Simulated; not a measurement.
Values are calculated unless marked as measured or tabulated.
Species: Fl. Configuration: [Rn] 5f14 6d10 7s2 7p2 (a chosen configuration; the ground configuration is not known). Code: a radial shooting solver on a logarithmic mesh with Libxc functionals. Model: scalar-relativistic Kohn-Sham, SCAN, spin-unpolarised, spherical densities, finite nucleus; meta-GGA in the generalised Kohn-Sham scheme; Fermi nuclear charge, rms radius 6.1 fm (estimated from 0.836 A^(1/3) + 0.57 fm).

Unscreened Slater integrals over Kohn-Sham orbitals (eV).

| integral | value |
|---|---|
| F0(7p,7p) | 7.0857 |
| F2(7p,7p) | 3.7576 |
| F0(7p,7s) | 8.3704 |
| G1(7p,7s) | 3.9633 |
| F0(7p,6d) | 8.8487 |
| F2(7p,6d) | 2.8204 |
| G1(7p,6d) | 1.2703 |
| G3(7p,6d) | 0.99266 |
| F0(7p,6p) | 9.1131 |
| F2(7p,6p) | 1.9330 |
| G0(7p,6p) | 0.27194 |
| G2(7p,6p) | 0.37983 |
| F0(7s,7s) | 11.148 |
| F0(7s,6d) | 12.696 |
| G2(7s,6d) | 4.2164 |
| F0(7s,6p) | 13.566 |
| G1(7s,6p) | 1.5594 |
| F0(6d,6d) | 15.912 |
| F2(6d,6d) | 8.4767 |
| F4(6d,6d) | 5.6979 |
| F0(6d,6p) | 18.159 |
| F2(6d,6p) | 9.0389 |
| G1(6d,6p) | 10.221 |
| G3(6d,6p) | 6.4703 |
| F0(6p,6p) | 22.066 |
| F2(6p,6p) | 12.151 |

Derived for the open shells (J is the average intra-shell exchange parameter used in DFT+U). 7p: J = F2/5 = 0.7515 eV.

Time and hardware: the run behind this took 0.25 s (wall time) on one thread of Arm Neoverse N1. The host was shared with other jobs.
